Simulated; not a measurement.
The structure below was handed to an optimiser as a first guess. CrO2F2, start shape: square pyramidal with the centre at the apex.

```xyz
5

Cr     0.0220     0.0220     0.6779
O      1.7842     0.0220    -0.1439
O      0.0220     1.7842    -0.1439
F     -1.8501     0.0220    -0.1951
F      0.0220    -1.8501    -0.1951
```
Charge 0, spin multiplicity 1.

Task: Does this structure survive relaxation with PBE0-D3(BJ)/def2-TZVP, restricted as run, and what comes out?

Result: After 10 energy evaluations the energy has fallen by 6.89 eV and the intended bonds are there, in a shape that is four-coordinate with largest angles of 166° and 166°, trans F/O, F/O. The end point (Cs): first-order saddle, 304i cm⁻¹. The lowest imaginary mode moves mainly O2, O3, F4, F5. The symmetry of the start probably held the run here.
Pushed off the saddle, the structure relaxes by a further 4.18 eV and now the bonds are those of the previous point, in a shape that is tetrahedral (now against before: Cr–F 1.70 against 1.81 Å; sorted bond angles differing by up to 56°). The end point (C2v): minimum.

Final distances Cr1–O2 1.535 Å, Cr1–O3 1.535 Å, Cr1–F4 1.699 Å, Cr1–F5 1.699 Å; angles at Cr1 108, 110, 110, 110, 110, 110°.

Bonds are judged by distance (1.2 times the sum of covalent radii, 1.32 for bridging hydrogen, 1.5 where pieces are held stiffly; atoms across a flat four-ring of two O, N, S or halogen bridges, and doubly bridged s-block atoms, are not joined).
